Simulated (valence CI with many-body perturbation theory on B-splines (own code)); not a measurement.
# Energy levels of Mt36+

Calculated by configuration interaction combined with many-body perturbation theory (CI+MBPT): five valence electrons over a frozen Dirac-Fock core [Xe] 4f14, radial functions for each j: 7 s, 7 p, 8 d, 6 f, 4 g, 1 h, with the one-electron correlation potential Σ1 (screened to all orders), the two-electron term Σ2, the three-electron term Σ3, Breit, model QED; selected single and double excitations, second order for the rest, scaled by the run's own slope (own B-spline code, finite nucleus).

The last digits are not significant, and no measured levels were compared; by estimate large intervals hold to a few tenths of a per cent, small ones and those within an open d or f shell to about a per cent. Excitations out of the core, of the other parity, are not computed and may begin above about 123 eV (a cautious bound); beyond it only levels of the ground parity were kept, without lifetimes.

Levels 1 to 37 of 37, with energies above the lowest level, (5d3/2^4 5d5/2) J=5/2. "Leading %" is the weight of the configuration and term that name the level; weights of strongly mixed levels are sums over their largest components and can fall short. In the jj column 3d3/2^4 stands for four electrons in 3d with j = 3/2. Lifetimes count E1, E2, E3, M1 and M2 decay at the calculated energies, and are blank where another channel may lead or the interval is too uncertain; long ones can be off by a factor of two.

| No. | Configuration | Term | J | E (cm⁻¹) | Leading % | g | Lifetime | Second component | Leading jj |
| --- | --- | --- | --- | --- | --- | --- | --- | --- | --- |
| 1 | 5d⁵ | ²D | 5/2 | 0 | 27 | 1.248 |  | 23 % 5d⁵ ⁴P | 5d3/2^4 5d5/2 (98 %) |
| 2 | 5d⁵ | ⁶S | 5/2 | 233100 | 31 | 1.333 | 2.59 μs | 22 % 5d⁵ ⁴P | 5d3/2^3 5d5/2^2 (98 %) |
| 3 | 5d⁵ | ⁴G | 7/2 | 261530 | 30 | 1.176 | 5.61 μs | 25 % 5d⁵ ²F | 5d3/2^3 5d5/2^2 (99 %) |
| 4 | 5d⁵ | ⁴D | 3/2 | 265450 | 38 | 1.131 | 2.72 μs | 26 % 5d⁵ ⁴P | 5d3/2^3 5d5/2^2 (99 %) |
| 5 | 5d⁵ | ²H | 11/2 | 268860 | 46 | 1.099 |  | 29 % 5d⁵ ⁴G | 5d3/2^3 5d5/2^2 (99 %) |
| 6 | 5d⁵ | ²G | 9/2 | 279730 | 36 | 1.135 | 1.72 ms | 23 % 5d⁵ ⁴F | 5d3/2^3 5d5/2^2 (99 %) |
| 7 | 5d⁵ | ²D | 5/2 | 288240 | 39 | 1.125 | 126 μs | 22 % 5d⁵ ⁴D | 5d3/2^3 5d5/2^2 (98 %) |
| 8 | 5d⁵ | ²S | 1/2 | 298030 | 35 | 1.728 | 480 μs | 34 % 5d⁵ ⁴P | 5d3/2^3 5d5/2^2 (97 %) |
| 9 | 5d⁵ | ²F | 7/2 | 298300 | 40 | 1.062 | 155 μs | 37 % 5d⁵ ²G | 5d3/2^3 5d5/2^2 (99 %) |
| 10 | 5d⁵ | ²D | 3/2 | 342390 | 65 | 0.808 | 34.6 μs | 17 % 5d⁵ ⁴F | 5d3/2^3 5d5/2^2 (97 %) |
| 11 | 5d⁵ | ⁶S | 5/2 | 491680 | 39 | 1.344 | 1.34 μs | 25 % 5d⁵ ²D | 5d3/2^2 5d5/2^3 (97 %) |
| 12 | 5d⁵ | ⁴D | 7/2 | 514340 | 52 | 1.215 | 2.31 μs | 42 % 5d⁵ ⁴G | 5d3/2^2 5d5/2^3 (99 %) |
| 13 | 5d⁵ | ⁴G | 11/2 | 519120 | 51 | 1.099 | 3.45 μs | 48 % 5d⁵ ²I | 5d3/2^2 5d5/2^3 (99 %) |
| 14 | 5d⁵ | ⁴G | 9/2 | 522110 | 65 | 1.148 | 3.45 μs | 34 % 5d⁵ ²G | 5d3/2^2 5d5/2^3 (99 %) |
| 15 | 5d⁵ | ⁴D | 1/2 | 530260 | 79 | 0.427 | 1.85 μs | 19 % 5d⁵ ²S | 5d3/2^2 5d5/2^3 (99 %) |
| 16 | 5d⁵ | ²I | 13/2 | 534820 | 100 | 1.073 | 17.2 μs |  | 5d3/2^2 5d5/2^3 (100 %) |
| 17 | 5d⁵ | ⁴P | 3/2 | 536510 | 54 | 1.164 | 1.42 μs | 36 % 5d⁵ ⁴F | 5d3/2^2 5d5/2^3 (99 %) |
| 18 | 5d⁵ | ²F | 5/2 | 538130 | 42 | 1.020 | 2.49 μs | 33 % 5d⁵ ⁴D | 5d3/2^2 5d5/2^3 (99 %) |
| 19 | 5d⁵ | ²H | 9/2 | 554370 | 52 | 1.109 | 2.22 μs | 48 % 5d⁵ ⁴F | 5d3/2^2 5d5/2^3 (100 %) |
| 20 | 5d⁵ | ²G | 7/2 | 558590 | 61 | 0.989 | 6.98 μs | 36 % 5d⁵ ²F | 5d3/2^2 5d5/2^3 (99 %) |
| 21 | 5d⁵ | ⁴F | 5/2 | 561300 | 66 | 1.057 | 2.05 μs | 26 % 5d⁵ ²D | 5d3/2^2 5d5/2^3 (99 %) |
| 22 | 5d⁵ | ²D | 3/2 | 561780 | 82 | 0.870 | 5.23 μs | 17 % 5d⁵ ⁴D | 5d3/2^2 5d5/2^3 (96 %) |
| 23 | 5d⁵ | ⁴P | 1/2 | 576710 | 50 | 1.745 | 2.92 μs | 44 % 5d⁵ ²P | 5d3/2^2 5d5/2^3 (94 %) |
| 24 | 5d⁵ | ²G | 7/2 | 579870 | 49 | 1.034 | 4.17 μs | 31 % 5d⁵ ²F | 5d3/2^2 5d5/2^3 (98 %) |
| 25 | 5d⁵ | ²G | 9/2 | 600260 | 81 | 1.106 | 7.67 μs | 10 % 5d⁵ ²H | 5d3/2^2 5d5/2^3 (99 %) |
| 26 | 5d⁵ | ²P | 3/2 | 631800 | 74 | 1.185 | 7.17 μs | 23 % 5d⁵ ²D | 5d3/2^2 5d5/2^3 (98 %) |
| 27 | 5d⁵ | ²D | 5/2 | 644240 | 82 | 1.182 | 4.55 μs | 9 % 5d⁵ ²F | 5d3/2^2 5d5/2^3 (98 %) |
| 28 | 5d⁵ | ⁴P | 5/2 | 779220 | 33 | 1.263 | 914 ns | 25 % 5d⁵ ²F | 5d3/2 5d5/2^4 (98 %) |
| 29 | 5d⁵ | ²F | 7/2 | 802940 | 28 | 1.187 | 1.32 μs | 26 % 5d⁵ ⁴F | 5d3/2 5d5/2^4 (99 %) |
| 30 | 5d⁵ | ⁴D | 3/2 | 808160 | 32 | 1.029 | 1.07 μs | 27 % 5d⁵ ²D | 5d3/2 5d5/2^4 (99 %) |
| 31 | 5d⁵ | ²H | 11/2 | 810500 | 53 | 1.079 | 1.71 μs | 26 % 5d⁵ ²I | 5d3/2 5d5/2^4 (99 %) |
| 32 | 5d⁵ | ²G | 9/2 | 823700 | 48 | 1.121 | 1.85 μs | 20 % 5d⁵ ⁴F | 5d3/2 5d5/2^4 (99 %) |
| 33 | 5d⁵ | ²D | 5/2 | 833970 | 56 | 1.114 | 1.70 μs | 23 % 5d⁵ ²F | 5d3/2 5d5/2^4 (98 %) |
| 34 | 5d⁵ | ²G | 7/2 | 841450 | 48 | 1.028 | 1.83 μs | 37 % 5d⁵ ²F | 5d3/2 5d5/2^4 (99 %) |
| 35 | 5d⁵ | ²P | 1/2 | 853600 | 40 | 1.422 | 1.81 μs | 39 % 5d⁵ ²S | 5d3/2 5d5/2^4 (96 %) |
| 36 | 5d⁵ | ²D | 3/2 | 895290 | 73 | 0.853 | 1.49 μs | 15 % 5d⁵ ²P | 5d3/2 5d5/2^4 (98 %) |
| 37 | 5d⁵ | ²D | 5/2 | 1086800 | 35 | 1.167 |  | 24 % 5d⁵ ²F | 5d5/2^5 (98 %) |

The ionisation energy to 5d⁴ ³P0 of the next ion comes out as 1235.8 eV (NIST: 1234 ± 5 eV (theoretical)). All 37 levels together are meant to be complete up to 988280 cm⁻¹.

Time and hardware: the run behind this needed 11 min of wall time on one thread of Intel Xeon at 2.3 GHz. The host was shared with other jobs, which can slow a run.
